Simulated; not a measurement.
Consider the redistribution: `C[Si](F)(Cl)C#N` + `[CH3][Sc]([F])[F]` → `C[Si](C)(F)C#N` + `[F][Sc]([F])[Cl]`.

Isolated molecules relaxed with PBE0-D4/def2-TZVP; ΔE leaves out vibrations. CBS: MP2 limit from def2 TZ/QZ plus the TZ coupled-cluster correction, frozen cores. Functionals use def2-TZVPP. B3LYP here is the variant with VWN-RPA as its local correlation; programs differ in this. For Sc outer-core shells are correlated without core-valence functions, which leaves a few kJ/mol of doubt a bond. Scalar relativity is left out up to krypton.

```
             level  ΔE (kcal/mol)  difference from CCSD(T)/CBS
       LDA (SPW92)          -34.9                         -0.9
           BLYP-D4          -34.8                         -0.8
         r2SCAN-D4          -35.9                         -1.9
           PBE0-D4          -35.1                         -1.1
          B3LYP-D4          -35.3                         -1.3
        r2SCANh-D4          -35.9                         -1.9
        r2SCAN0-D4          -36.0                         -2.0
              BLYP          -35.1                         -1.1
              PBE0          -35.2                         -1.2
             B3LYP          -35.6                         -1.6
           LC-ωPBE          -35.4                         -1.4
RPA@PBE/def2-TZVPP          -34.8                         -0.8
   CCSD/def2-TZVPP          -35.5                         -1.5
CCSD(T)/def2-TZVPP          -35.4                         -1.4
SCS-MP2/def2-QZVPP          -34.6                         -0.6
     MP2/CBS(def2)          -33.8                          0.2
       CCSD(T)/CBS          -34.0                            0
```

(1) What do rigid-rotor, harmonic-oscillator terms from PBE0-D4/def2-TZVP frequencies (298.15 K, 1 bar) make of the CCSD(T)/CBS value? (An estimate is asked.)

Largest T1 diagnostic among the species: 0.016.

## Answers

(1) The calculation gave: ΔZPE = +1.7 kcal/mol, ΔH = -32.8 kcal/mol, ΔS = -32 J/(mol·K), ΔG = -30.5 kcal/mol. Modes under 50 cm⁻¹ make the entropy rough.

In def2-TZVPP, CCSD(T) changes the Hartree–Fock value by +2.8 kcal/mol (the triples alone add +0.1 kcal/mol) and MP2 changes it by +3.0 kcal/mol. Leaving LDA and LC-ωPBE aside and taking each functional with its dispersion term where it has one, the values, not all of them listed here, spread over 2.1 kcal/mol, from BHLYP-D4 to revPBE-D4. At CCSD(T), def2-SVP lies −4.2 kcal/mol from the extrapolated value and def2-TZVPP −1.4 kcal/mol.

CCSD(T)/CBS has its own doubt, a few kJ/mol and more with outer-core shells, so smaller differences from it don't rank the levels.

Wall-clock times of runs on species here (4 to 12 atoms): revPBE-D4/def2-TZVPP single point (4 runs), 2 to 3.5 s each on 2 to 4 threads; PBE-D4/def2-TZVPP single point (4 runs), 1.8 to 4.2 s each on 2 to 4 threads; r2SCAN-D4/def2-TZVPP single point (4 runs), 3.5 to 11 s each on 2 to 4 threads; B3LYP-D4/def2-TZVPP single point (4 runs), 2.9 to 8.5 s each on 2 to 4 threads; MP2/def2-QZVPP single point (4 runs), 7 to 32 s each on 2 to 4 threads, plus one NVIDIA H100 GPU for one of the runs; PBE0-D4/def2-TZVP vibrational analysis (4 runs), 57 s to 3.7 min each on 2 to 4 threads, plus one NVIDIA H100 GPU for one of the runs. They ran on various AMD EPYC and Arm Neoverse processors (where recorded). Some hosts and some GPUs were shared, so the times are rough. The program was a development build.
